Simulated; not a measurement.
A made-up structure of C2H6BO (charge +1), closed shell:

| atom | x (Å) | y (Å) | z (Å) |
| --- | --- | --- | --- |
| C1 | -0.7915 | 1.5596 | -0.6263 |
| C2 | -0.1061 | -0.7044 | -0.0709 |
| B3 | 0.0713 | 0.7748 | 0.0437 |
| O4 | 0.8381 | -1.5619 | 0.6618 |
| H5 | -1.5895 | 1.1380 | -1.2297 |
| H6 | -0.7302 | 2.6429 | -0.5949 |
| H7 | 0.8982 | 1.2735 | 0.6681 |
| H8 | -0.8157 | -1.2836 | -0.6044 |
| H9 | 0.7902 | -2.5309 | 0.6389 |
| H10 | 1.5615 | -1.2144 | 1.2089 |

It is relaxed with PBE-D4/def2-SVP and then PBE0-D4/def2-TZVP. Atoms count as bonded within 1.22 times the sum of their covalent radii (H–H: 0.88 Å). The end point is not checked to be a true minimum.

Problem. Does its bonding change? (Judge from chemistry; the calculation decides.)

Solution. The calculation gives: Yes. Formed: C1–C2; broken: none.

Where it ends: The first stage lowers the energy by 0.79 eV in 8 steps. It ends as C₂H₆BO ([OH2][CH]1[BH][CH2]1), total charge +1:
```
10
angstrom
C -0.5606 0.7719 -0.6340
C -0.3564 -0.3614 0.2939
B -0.1624 1.0505 0.8181
O 0.7360 -1.4259 0.0944
H -1.4123 0.8322 -1.3001
H 0.3414 1.2436 -1.0619
H 0.3063 1.8263 1.5691
H -1.2429 -0.9286 0.5516
H 0.9260 -1.6419 -0.8348
H 1.5513 -1.2731 0.5989
```

Labels in which every atom is bracketed show which atoms are joined, not bond orders.

For scale, one of the runs: PBE0-D4/def2-TZVP relaxation, 160 basis functions, launched by `dft run in.yaml --threads 2 --pin off --events-out ev --progress --plain --max-ram 4352MiB`. The run took about 2.5 min on 2 CPU threads of an Arm Neoverse V2 (shared host).
